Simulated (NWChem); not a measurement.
```
            SMILES   formula       geometry optimised at
-  ---------------  --------  --------------------------
A     C#C/C=C(/C)F     C5H5F               PBE0/def2-SVP
B  F/C=C(/F)[SiH3]  C2H4F2Si               PBE0/def2-SVP
C         O[SiH2]O    SiH4O2               PBE0/def2-SVP
D       S1SSSSSSS1        S8  B3LYP/6-31G* (spherical d)
```

Q: Rank by solvation free energy in water, lowest first, as NWChem gives it at M06-2X/def2-SVP with SMD on gas-phase geometries. Flexible species stand in one conformer each, which need not be the lowest.

A: C (-7.8 kcal/mol), D (-2.7 kcal/mol), A (-1.3 kcal/mol), B (2.4 kcal/mol)
